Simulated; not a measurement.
Program: an electronic-structure code.

Input file:

```yaml
crystal:
  lattice:
    - [0.0, 5.43, 5.43]
    - [5.43, 0.0, 5.43]
    - [5.43, 5.43, 0.0]
  atoms:
    - { symbol: Si, position: [0.03608686, -0.01211359, -0.01130693] }
    - { symbol: Si, position: [0.13640059, 0.12357113, 0.12418967] }
    - { symbol: Si, position: [-0.00682877, 0.0181602, 0.49504904] }
    - { symbol: Si, position: [0.13662722, 0.12342429, 0.61724158] }
    - { symbol: Si, position: [-0.00677086, 0.49441961, 0.01858535] }
    - { symbol: Si, position: [0.13659069, 0.61639096, 0.12417347] }
    - { symbol: Si, position: [-0.0066848, 0.49421576, 0.49496026] }
    - { symbol: Si, position: [0.04619994, 0.65130674, 0.65174032] }
    - { symbol: Si, position: [0.50728843, 0.0039385, 0.00431513] }
    - { symbol: Si, position: [0.66133093, 0.11288576, 0.11341092] }
    - { symbol: Si, position: [0.50769081, 0.00323812, 0.48565504] }
    - { symbol: Si, position: [0.6203137, 0.15965835, 0.61019615] }
    - { symbol: Si, position: [0.5076467, 0.48507085, 0.0037107] }
    - { symbol: Si, position: [0.62036281, 0.60961586, 0.1602775] }
    - { symbol: Si, position: [0.43088219, 0.52304949, 0.52372985] }
    - { symbol: Si, position: [0.62048137, 0.61020448, 0.61061261] }
    - { symbol: Si, position: [0.61073279, 0.79671748, 0.79749882] }
basis:
  ecutwfc: 420.0
kpoints:
  mp_grid: { grid: [2, 2, 2] }
hamiltonian:
  xc: pbe
  dispersion: d3bj
  pseudopotentials: { kind: paw, paw: { folder: soft_1 } }
scf:
  occupations: { method: gaussian, width: 0.02 }
  lower_state_search: "off"
  max_iter: 68
neb:
  images: 6
  f_tol: 0.05
  max_iterations: 8
  order_check: false
  climbing: immediate
  final_atoms:
    - { symbol: Si, position: [-0.03270062, 0.00332796, 0.01457257] }
    - { symbol: Si, position: [0.12180722, 0.11771415, 0.13940751] }
    - { symbol: Si, position: [0.01312165, -0.0357832, 0.51153296] }
    - { symbol: Si, position: [0.12142208, 0.11826608, 0.62127509] }
    - { symbol: Si, position: [0.0015509, 0.48854277, 0.00818346] }
    - { symbol: Si, position: [0.10789651, 0.6304897, 0.13066862] }
    - { symbol: Si, position: [0.00118225, 0.48919506, 0.50144166] }
    - { symbol: Si, position: [0.13727944, 0.58978453, 0.63643722] }
    - { symbol: Si, position: [0.51598799, 0.00393962, 0.01408205] }
    - { symbol: Si, position: [0.6032415, 0.19265132, 0.10242591] }
    - { symbol: Si, position: [0.51546025, 0.00380486, 0.46693467] }
    - { symbol: Si, position: [0.64116005, 0.117964, 0.62071037] }
    - { symbol: Si, position: [0.47422151, 0.57689392, -0.02536165] }
    - { symbol: Si, position: [0.63075733, 0.63126016, 0.13023471] }
    - { symbol: Si, position: [0.50913266, 0.4888997, 0.50101069] }
    - { symbol: Si, position: [0.63040856, 0.63110161, 0.60830481] }
    - { symbol: Si, position: [0.3288687, 1.01596416, 0.82805739] }
  spring: -5.0
```

Run as:

```bash
$ dft run input.yaml --threads 1 --pin off --max-ram 3072MiB --backend cpu --events-out ev --progress --plain --runs-dir out
```

What does the program answer?

The input was rejected before any iteration.

```
Error: invalid value for `neb.spring`: must be finite and > 0; got -5 eV/Å²
```

Timing: the PBE-D3(BJ) path search behind this (17 atoms in its input) lasted 0.02 s of wall time on one thread of Arm Neoverse V1. The host was shared, so the time is rough. The program was a development build.
